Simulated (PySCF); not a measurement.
NICS in rings of unrelated molecules.

NICS is the negative of the GIAO shielding at a point without a nucleus: at the ring centre (0) and 1 Å above and below it (1); zz is the component along the ring normal. Level: GIAO PBE0/pcSseg-1 (PySCF, non-relativistic, gas phase) on the GFN2-xTB geometries, one conformer each. Atom numbers follow the mapped SMILES.

Problem. Order these rings by mean NICS(1)zz, lowest (most negative) first (ppm).
A. ring C3–C4–C5–C6–O8 in `[CH3:1][NH:2][c:3]1[cH:4][cH:5][c:6]([OH:7])[o:8]1`
B. ring C3–C4–C5 in `[CH2:1]=[CH:2][C@@H:3]1[CH2:4][C@@:5]1([CH3:6])[C:7](=[O:8])[Cl:9]`
C. ring Si5–C7–C8–O9 in `[CH2:1]=[C:2]([O:3][CH3:4])[Si@:5]1([PH2:6])[CH2:7][CH2:8][O:9]1`
D. ring C2–C3–P4–C8–C9 in `[CH3:1][C:2]1=[CH:3][P@:4](=[NH:5])([CH2:6][OH:7])[CH:8]=[C:9]1[SiH3:10]`
E. ring C4–C5–C6–C7–C9–C11 in `[CH2:1]=[CH:2][CH2:3][c:4]1[cH:5][cH:6][c:7]([F:8])[c:9]([SH:10])[cH:11]1`
F. ring P4–C6–C7–Si8–C9–C10 in `[N:1]#[C:2][CH2:3][P:4]1(=[O:5])[CH2:6][CH2:7][SiH2:8][CH2:9][CH2:10]1`

Solution. E (-24.7), B (-21.7), A (-18.0), D (1.2), C (2.3), F (5.1).

```tsv
SMILES	ring	NICS(0)	NICS(1)	NICS(1)zz	HOMA	rms pucker (Å)	ring atoms with four or more neighbours
C=CCc1ccc(F)c(S)c1	6-membered carbocycle; formal bonds all aromatic	-9.6	-10.7	-24.7	1.00	0.00	0
C=C[C@@H]1C[C@@]1(C)C(=O)Cl	3-membered carbocycle; formal bonds all single	-43.0	-7.6	-21.7	–	0.00	3
CNc1ccc(O)o1	5-membered ring with O; formal bonds all aromatic	-11.2	-7.6	-18.0	0.20	0.00	0
CC1=C[P@](=N)(CO)C=C1[SiH3]	5-membered ring with P; formal bonds 2 double, 3 single	0.8	-2.4	1.2	–	0.01	1
C=C(OC)[Si@]1(P)CCO1	4-membered ring with O and Si; formal bonds all single	-1.3	0.1	2.3	–	0.01	3
N#CCP1(=O)CC[SiH2]CC1	6-membered ring with P and Si; formal bonds all single	-1.5	-1.7	5.1	–	0.30	6
```

NICS(0) gives another order. The isotropic NICS(1) gives another order. HOMA uses Krygowski's 1993 parameters; it is left out where a ring has a four-coordinate atom, a triple bond, no multiple bond or a kind of bond without parameters. NICS(1) and NICS(1)zz are means over the two faces.

Cost: 6 timed runs behind this (PBE0/pcSseg-1 NMR shielding; inputs of 15 to 22 atoms) took 35 s to 2.2 min of wall time each (median 87 s), on one thread of Arm Neoverse N1 or Intel Xeon Platinum 8259CL (where recorded). Some hosts were shared, so the times are rough.
